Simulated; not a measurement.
Reactions of ClH5OSiSn (`[OH][SnH2][SiH2]Cl`).

Gas-phase electronic energies from the program, PBE0-D4/def2-TZVP geometries. CBS: MP2 limit from def2 TZ/QZ plus the TZ coupled-cluster correction, frozen cores. This one scheme is used for every species. Elements past krypton have def2 core potentials. For Ga, Ge, Sn outer-core shells are correlated without core-valence functions, which leaves a few kJ/mol of doubt a bond. Scalar relativity is left out up to krypton. Each species was taken in one conformer, which may not be the lowest. Close contacts that the SMILES don't draw, and that count in the energies: Ga···Cl 2.78 Å in `Cl[SiH2][CH2][GaH2]`.

```
                                                                                     reaction  CCSD(T)/CBS(def2) (kJ/mol)
                               `[OH][SnH2][SiH2]Cl` + `C=O` → `O=[CH][SnH2][OH]` + `[SiH3]Cl`                           ?
  `[OH][SnH2][SiH2]Cl` + `[CH3][AlH][O][SiH2]C` → `[CH3][AlH][SnH2][OH]` + `C[SiH2]O[SiH2]Cl`                           ?
                            `[OH][SnH2][SiH2]Cl` + `OCBF` → `O[CH2][SnH2][OH]` + `FB[SiH2]Cl`                          80
            `[OH][SnH2][SiH2]Cl` + `CO[CH2][GaH2]` → `C[O][SnH2][OH]` + `Cl[SiH2][CH2][GaH2]`                        -139
`[OH][SnH2][SiH2]Cl` + `[BH2][GeH]1[CH2][O]1` → `Cl[SiH2][GeH]1[CH2][O]1` + `[BH2][SnH2][OH]`                          23
                        `[OH][SnH2][SiH2]Cl` + `O[SiH3]` → `[OH][SnH2][O][SiH3]` + `[SiH3]Cl`                         -34
```

(1) Fill in the missing values. (Estimate.)

Largest T1 diagnostic: 0.018, for `[BH2][GeH]1[CH2][O]1`.

Answers

(1) Computed: `[OH][SnH2][SiH2]Cl` + `C=O` → `O=[CH][SnH2][OH]` + `[SiH3]Cl`: +43.4 kJ/mol; `[OH][SnH2][SiH2]Cl` + `[CH3][AlH][O][SiH2]C` → `[CH3][AlH][SnH2][OH]` + `C[SiH2]O[SiH2]Cl`: +14.5 kJ/mol.

Wall-clock times of runs on species here (4 to 14 atoms): PBE0-D4/def2-TZVP relaxation (18 runs), 4.1 s to 3.2 min each on 2 to 4 threads, plus one NVIDIA H100 GPU for one of the runs; PBE0-D4/def2-TZVP vibrational analysis (10 runs), 4 s to 5.6 min each on 2 to 4 threads. They ran on various AMD EPYC and Arm Neoverse processors (where recorded). Some hosts and some GPUs were shared, so the times are rough. The program was a development build.
